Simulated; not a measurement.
Values are calculated unless marked as measured or tabulated.
K, 19 electrons, occupied as [Ar] 4s1.

Level of theory: scalar-relativistic Kohn-Sham, LDA (Slater exchange, Perdew-Zunger correlation), spin-polarised, spherical densities, point nucleus; open shells are filled with parallel spins first (a radial shooting solver on a logarithmic mesh with Libxc functionals).

Energy parts (Ry):
total: -1201.12296
kinetic: 1207.51747
electron-nucleus: -2861.66791
Hartree: 516.60217
exchange-correlation: -63.57469

Orbitals (lengths in bohr, moments of r in powers of bohr):
orbital,occ.,eigenvalue (Ry),<r>
1s up,1,-258.0894,0.08124
1s down,1,-258.0882,0.08124
2s up,1,-25.88560,0.3890
2s down,1,-25.88438,0.3890
2p up,3,-20.57677,0.3512
2p down,3,-20.57563,0.3512
3s up,1,-2.58163,1.271
3s down,1,-2.57846,1.270
3p up,3,-1.38151,1.441
3p down,3,-1.37649,1.435
4s up,1,-0.19293,4.824
4s down,0,-0.14253,5.013

The highest occupied level is 4s up at -2.625 eV. The density falls to 0.001 e/bohr^3 at r = 4.44 bohr. Summed over all electrons, <r^2> = 46.64 bohr^2, which gives a Langevin (diamagnetic) susceptibility term of -36.9 x 10^-6 cm^3/mol.

Timing: the calculation behind this took 0.17 s (wall time) on one thread (processor not recorded).
